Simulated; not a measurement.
Coulomb parameter of the 5f shell of the curium ion Cm3+ in the model configuration [Rn] 5f6 6d1, as a second difference U = [E(n + 1) + E(n - 1) - 2 E(n)] / (1)^2 with all orbitals relaxed. "Bare": the charge of the atom changes with n. "Screened": the 6d shell takes up the change at fixed total charge, which measures U(5f,5f) + U(6d,6d) - 2 U(5f,6d). Method: Dirac Kohn-Sham, PBEsol, spin-unpolarised, spherical densities, finite nucleus; open shells are shared between the two j in proportion to 2j + 1; Fermi nuclear charge, rms radius 5.8153 fm; computed with a radial shooting solver on a logarithmic mesh with Libxc functionals.

case,configuration,E - E(n) (eV)
start,[Rn] 5f6 6d1,0.000
bare +1,[Rn] 5f7 6d1,-27.418
bare -1,[Rn] 5f5 6d1,42.390
screened +1,[Rn] 5f7,-8.727
screened -1,[Rn] 5f5 6d2,11.448

U(bare) = 14.972 eV, U(screened by 6d) = 2.721 eV.

Cost: 5 timed runs behind this needed 0.18 to 0.2 s of wall time each (median 0.2 s), on one thread (processor not recorded).
